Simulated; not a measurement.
The structure below was handed to an optimiser as a first guess. [CH3]−, start shape: trigonal planar.

```xyz
4

C      0.0000     0.0000     0.0000
H      1.1154     0.0000     0.0000
H     -0.5577     0.9660     0.0000
H     -0.5577    -0.9660     0.0000
```
Charge -1, spin multiplicity 1.

Q: Describe the outcome of relaxing it with frozen-core CCSD(T)/def2-TZVPD, restricted as run.

A: After 4 energy evaluations the energy has fallen by 0.85 kcal/mol and the intended bonds are there, in a shape that is trigonal planar. The end point (D3h): first-order saddle, 837i cm⁻¹. The lowest imaginary mode moves mainly H2, H3, H4. The symmetry of the start probably held the run here.
Displaced along the imaginary mode, the structure relaxes by a further 6.86 kcal/mol and now the bonds are those of the previous point, in a shape that is pyramidal, angles summing to 314° (now against before: sorted bond angles differing by up to 15°). The end point (C3v): minimum. This energy difference and the angles are not converged in the basis: def2-TZVPD adds no diffuse p functions on carbon, which the loosely bound lone pair needs, and more diffuse basis sets give a flatter pyramid and a much lower inversion barrier.

Final geometry:
Bond lengths (Å): C1–H2 1.114, C1–H3 1.114, C1–H4 1.114; angles (°): H2–C1–H3 104.7, H2–C1–H4 104.7, H3–C1–H4 104.7.

Bonds are judged by distance (1.2 times the sum of covalent radii, 1.32 for bridging hydrogen, 1.5 where pieces are held stiffly; atoms across a flat four-ring of two O, N, S or halogen bridges, and doubly bridged s-block atoms, are not joined).
